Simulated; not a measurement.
Total energies of `c1ccc(-c2ccc(-c3ccc(-c4ccc(-c5ccc(-c6ccc(-c7ccc(-c8ccc(-c9ccc(-c%10cccnc%10)nc9)nc8)nc7)nc6)nc5)nc4)nc3)nc2)nc1` from the program at PBE-D4/def2-TZVP, gas phase (1 Eh = 27.2114 eV = 2625.5 kJ/mol). The reference geometry is relaxed at PBE-D4/def2-SVP.

```
                state   geometry  energy (Eh)
     charge 0 singlet  reference  -2470.12080
     charge 1 doublet  reference  -2469.88319
    charge -1 doublet  reference  -2470.20876
free C atom (triplet)          –    -37.79597
free N atom (quartet)          –    -54.53214
free H atom (doublet)          –     -0.49962
```

Single mean-field runs in def2-TZVP are fitted with def2-universal-jkfit.

Task: Work out the vertical ionisation energy to the doublet.

Result: E(charge 1 doublet) − E(charge 0 singlet) = -2469.88319 − (-2470.12080) = 0.23761 Eh = 6.47 eV. For comparison, −ε of the highest occupied level is 5.41 eV at this level, 1.06 eV less.

Task: Work out the vertical electron affinity, to the doublet.

Result: E(charge 0 singlet) − E(charge -1 doublet) = -2470.12080 − (-2470.20876) = 0.08796 Eh = 2.39 eV. The basis lacks diffuse functions, which makes affinities too small.

Task: Give the fundamental gap IE − EA, the Mulliken electronegativity (IE + EA)/2 and the hardness (IE − EA)/2.

Result: From the values in Eh: IE − EA = 0.23761 − 0.08796 = 0.14965 Eh = 4.07 eV; (IE + EA)/2 = 4.43 eV; (IE − EA)/2 = 2.04 eV. The HOMO–LUMO gap of the same run is 2.07 eV, 2.00 eV smaller than the fundamental gap.

Task: What is the binding energy per atom against free atoms?

Result: Atoms: 50 × (-37.79597) + 10 × (-54.53214) + 32 × (-0.49962) = -2451.10774 Eh. Binding: -2451.10774 − (-2470.12080) = 19.01306 Eh = 517.37 eV, or 5.62 eV for each of 92 atoms (no zero-point energy, no counterpoise term).

At PBE-D4/def2-TZVP the gap within one spin of the charge 1 doublet nearly closes, so an electron or hole may be smeared out by delocalisation error.

Timing: 3 timed runs behind this (PBE-D4/def2-TZVP single point; inputs of 92 atoms) needed 14 to 34 s of wall time each, on one NVIDIA H100 GPU, with 11 threads of AMD EPYC 7R13. Launch command: `dft run in.yaml --threads 11 --pin off --events-out ev --progress --plain --max-ram 174080MiB --backend cuda --devices 0, --max-vram 75GiB`. The hosts were shared with other jobs. The program was a development build.
